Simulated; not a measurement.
Cost and result up the ladder for trans-Mn(CN)2(en)2 (C₆H₁₆MnN₆) (29 atoms). Total charge 0; doublet. Geometry: PBE-D4/def2-SVP.

```xyz
29

C    -1.880   -0.190   -0.473
C     1.880    0.191    0.474
C     1.138   -1.199   -2.345
C     0.239   -2.269   -1.740
C    -0.456    1.224    2.558
C    -0.924    2.248    1.531
Mn    0.001   -0.002   -0.002
N    -3.037   -0.413   -0.644
N     3.025    0.444    0.679
N     0.603    0.131   -1.982
N     0.162   -2.051   -0.280
N    -0.618   -0.121    1.966
N    -0.144    2.037    0.292
H    -0.200    0.368   -2.583
H     1.336    0.840   -2.127
H     1.222   -1.344   -3.446
H     2.156   -1.266   -1.910
H    -0.793   -2.169   -2.135
H     0.614   -3.284   -2.006
H     1.014   -2.406    0.179
H    -0.646   -2.568    0.096
H    -1.609   -0.410    1.989
H    -0.073   -0.805    2.509
H    -1.016    1.346    3.512
H     0.625    1.368    2.766
H    -1.992    2.073    1.286
H    -0.821    3.280    1.936
H     0.805    2.432    0.391
H    -0.609    2.515   -0.492
```

The program on 2 threads of AMD EPYC 7R13 on a shared host and a share (18 GiB) of an NVIDIA H100 80GB HBM3. Times are rough, and most runs start from the orbitals of an earlier one. PBE0-D4/def2-TZVP serves as the yardstick here, not as an exact answer. Differences are given only for rows in sets of like size (and for xTB, whose basis is part of the method), since another set adds its own error. Binding counts from free atoms at the same level (C triplet, Mn sextet, N quartet, H doublet; other spins of the atoms weren't run), without zero-point energy or a counterpoise term.

Single mean-field runs in def2-TZVP are fitted with def2-universal-jkfit. No other spin state of charge 0 was run.

Run but left out: MP2/def2-TZVP (⟨S²⟩ 0.98, where a pure state has 0.75).

```csv
level,functions,binding energy per atom (eV),difference from PBE0-D4/def2-TZVP (eV)
r2SCAN-D4/def2-TZVP,513,4.03,-0.01
revPBE-D4/def2-TZVP,513,4.09,0.05
PBE-D4/def2-TZVP (with forces),513,4.20,0.16
PBE-D4/def2-SVP,279,4.24,–
PBE0-D4/def2-SVP,279,4.09,–
PBE0-D4/def2-TZVP,513,4.04,0.00
```

Estimate how long each takes.

PBE-D4/def2-SVP 5 s; revPBE-D4/def2-TZVP 5.5 s; PBE-D4/def2-TZVP (with forces) 5.5 s; PBE0-D4/def2-SVP 6 s; PBE0-D4/def2-TZVP 6 s; r2SCAN-D4/def2-TZVP 9.5 s. On shared hardware such times vary by a factor of up to 3.
